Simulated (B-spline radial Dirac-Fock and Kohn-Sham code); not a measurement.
**Electron momentum distribution of Np⁵²⁺: Compton profiles**

System: neptunium as Np⁵²⁺, configuration [Kr] 4d5.

These are calculated numbers from a B-spline atomic structure program; the model is the impulse approximation on relativistic Hartree-Fock (Dirac-Fock) wave functions, averaged over the configuration. pz is in atomic units of momentum; subshell profiles are per electron, for a selection of subshells; open shells are spread over both j values by their weights.

```
 pz   J total   J 2s1/2   J 3p3/2   J 3d3/2   J 4d5/2
  0     1.558    0.0262    0.0365    0.0235    0.0500
0.5     1.555    0.0262    0.0365    0.0235    0.0500
0.6     1.553    0.0262    0.0365    0.0235    0.0500
0.8     1.549    0.0262    0.0365    0.0235    0.0500
  1     1.545    0.0261    0.0365    0.0235    0.0500
1.2     1.539    0.0261    0.0365    0.0235    0.0500
1.4     1.532    0.0261    0.0365    0.0235    0.0500
1.6     1.524    0.0260    0.0365    0.0235    0.0500
1.8     1.515    0.0260    0.0365    0.0235    0.0500
  2     1.504    0.0259    0.0365    0.0235    0.0500
2.5     1.474    0.0257    0.0364    0.0235    0.0499
  3     1.436    0.0255    0.0363    0.0235    0.0498
  4     1.343    0.0250    0.0358    0.0235    0.0488
  5     1.229    0.0244    0.0350    0.0235    0.0465
  7    0.9853    0.0228    0.0318    0.0233    0.0368
 10    0.6946    0.0197    0.0238    0.0222    0.0170
 15    0.4340    0.0140   0.00985    0.0176   0.00352
 20    0.2782   0.00884   0.00320    0.0114   0.00299
 30    0.1213   0.00276   0.00166   0.00341   0.00134
 40   0.06018  0.000923   0.00131  0.000909  0.000359
 60   0.02014  0.000623  0.000377  8.07e-05  2.76e-05
100  0.004801  0.000343  2.84e-05  2.13e-06    < 1e-6
```

J(0) = 1.558. The 4p3/2 subshell gives the largest part, 17 %.

Mean momentum ⟨p⟩ by subshell (a.u.): 1s1/2 114, 2s1/2 40.4, 2p1/2 52.4, 2p3/2 41.9, 3s1/2 20.3, 3p1/2 24.1, 3p3/2 21.1, 3d3/2 25.2, 3d5/2 24.2, 4s1/2 12.2, 4p1/2 13.6, 4p3/2 12.5, 4d3/2 14.2, 4d5/2 13.8.
